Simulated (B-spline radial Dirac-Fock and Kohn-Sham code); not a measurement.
Method: Dirac-Fock ΔSCF + Breit + QED. Computed with a radial finite-basis atomic code. Free neutral atoms up to Cf, the lines Kα1, Kβ1, Lα1, Lβ1, Lβ2, Lγ1, Lℓ and Mα1 where both subshells are closed (so no Lα of most 3d metals and no Mα of most lanthanides); Na, Y were not searched.

Question: Nb Kβ1 is computed at 18619.7 eV. Which of the searched lines of other elements lie within 152 eV and could overlap it in an energy-dispersive spectrum?

Answer: Bk Lβ2 at 18531.6 eV (-88).
